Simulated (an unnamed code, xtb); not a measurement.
**C16H21B: where a starting geometry ends**

The starting geometry of this gas-phase singlet was built from a drawn formula by distance geometry and a force field; its bonds are those of `C=CC[C@H]1CB2CC(c3ccc(C)cc3)(C2)C1`.

```yaml
atoms:
  - { symbol: C, position_ang: [-0.9358, 4.3291, -1.0069] }
  - { symbol: C, position_ang: [-0.9539, 3.3066, -1.7934] }
  - { symbol: C, position_ang: [-2.0591, 2.2143, -1.7004] }
  - { symbol: C, position_ang: [-1.9360, 1.3957, -0.3940] }
  - { symbol: C, position_ang: [-3.2192, 0.4889, -0.2203] }
  - { symbol: C, position_ang: [-1.5238, -1.6659, -0.2857] }
  - { symbol: C, position_ang: [-0.5194, -0.7373, 0.3715] }
  - { symbol: C, position_ang: [0.8235, -1.3625, 0.6226] }
  - { symbol: C, position_ang: [1.5614, -1.0527, 1.8462] }
  - { symbol: C, position_ang: [2.8082, -1.5151, 2.0815] }
  - { symbol: C, position_ang: [3.4084, -2.3428, 1.0196] }
  - { symbol: C, position_ang: [4.7819, -2.9285, 1.3896] }
  - { symbol: C, position_ang: [2.7175, -2.6192, -0.1109] }
  - { symbol: C, position_ang: [1.4793, -2.1046, -0.3421] }
  - { symbol: C, position_ang: [-1.4999, -0.6699, 1.5013] }
  - { symbol: C, position_ang: [-0.5022, 0.6313, -0.3990] }
  - { symbol: B, position_ang: [-2.6767, -0.8298, 0.4526] }
  - { symbol: H, position_ang: [-1.6859, 4.5100, -0.2487] }
  - { symbol: H, position_ang: [-0.1608, 5.1017, -1.1440] }
  - { symbol: H, position_ang: [-0.2404, 3.1776, -2.6148] }
  - { symbol: H, position_ang: [-2.0214, 1.5520, -2.5994] }
  - { symbol: H, position_ang: [-3.0295, 2.7643, -1.6966] }
  - { symbol: H, position_ang: [-1.9143, 2.0547, 0.4609] }
  - { symbol: H, position_ang: [-3.6235, 0.1431, -1.2219] }
  - { symbol: H, position_ang: [-3.9612, 0.9855, 0.4044] }
  - { symbol: H, position_ang: [-1.4949, -2.7752, 0.0178] }
  - { symbol: H, position_ang: [-1.5527, -1.5397, -1.4129] }
  - { symbol: H, position_ang: [1.0877, -0.3943, 2.5472] }
  - { symbol: H, position_ang: [3.2992, -1.3242, 3.0094] }
  - { symbol: H, position_ang: [5.3253, -3.0581, 0.3858] }
  - { symbol: H, position_ang: [4.7144, -3.8657, 1.8500] }
  - { symbol: H, position_ang: [5.3592, -2.2301, 1.9786] }
  - { symbol: H, position_ang: [3.2058, -3.2789, -0.8460] }
  - { symbol: H, position_ang: [0.9546, -2.3540, -1.2741] }
  - { symbol: H, position_ang: [-1.3836, -1.5400, 2.2363] }
  - { symbol: H, position_ang: [-1.4573, 0.3126, 2.0711] }
  - { symbol: H, position_ang: [-0.0980, 0.4580, -1.3857] }
  - { symbol: H, position_ang: [0.2757, 1.3079, 0.0861] }
```

Task: Predict what becomes of its bonds when it is optimised with r2SCAN-D4/def2-SVP.

Result: It keeps its bonds, and is `C=CC[C@H]1CB2CC(c3ccc(C)cc3)(C2)C1`.

The energy falls by 2.19 eV over 15 steps:

```tsv
step	E − E(last) (eV)
1	2.187
3	0.233
4	0.090
6	0.022
7	0.012
9	0.003
10	0.002
12	0.000
13	0.000
15	0.000
```

Final geometry (Å):

```xyz
38

C    -0.9256    4.6416   -1.2129
C    -0.8299    3.3414   -1.5146
C    -1.9706    2.3695   -1.4911
C    -1.8671    1.3168   -0.3737
C    -3.1197    0.3867   -0.3249
C    -1.6404   -1.8787   -0.3328
C    -0.6448   -0.8321    0.3640
C     0.7428   -1.3812    0.6256
C     1.4515   -1.0304    1.7841
C     2.7581   -1.4781    1.9878
C     3.4051   -2.2903    1.0433
C     4.7988   -2.8026    1.2822
C     2.6939   -2.6341   -0.1168
C     1.3866   -2.1893   -0.3230
C    -1.5740   -0.6847    1.6504
C    -0.5663    0.4894   -0.4525
B    -2.5341   -0.8612    0.4277
H    -1.8876    5.0921   -0.9409
H    -0.0533    5.3019   -1.2327
H     0.1542    2.9340   -1.7858
H    -2.0226    1.8336   -2.4590
H    -2.9233    2.9157   -1.3773
H    -1.8391    1.8632    0.5859
H    -3.4570    0.1418   -1.3476
H    -3.9411    0.9156    0.1863
H    -1.4352   -2.8604    0.1142
H    -1.6438   -1.9168   -1.4315
H     0.9715   -0.3985    2.5375
H     3.2884   -1.1911    2.9023
H     5.3364   -2.9671    0.3361
H     4.7803   -3.7678    1.8181
H     5.3868   -2.1028    1.8954
H     3.1732   -3.2649   -0.8733
H     0.8546   -2.4765   -1.2351
H    -1.3820   -1.5564    2.2899
H    -1.5230    0.2543    2.2184
H    -0.3328    0.2239   -1.5011
H     0.2839    1.0885   -0.0867
```

From the same start GFN2-xTB reaches the same bonding as this run.

The end wasn't checked by frequencies. Run with the unnamed code, 45 s on 8 threads of Intel(R) Xeon(R) 6975P-C (Granite Rapids), on a shared host.
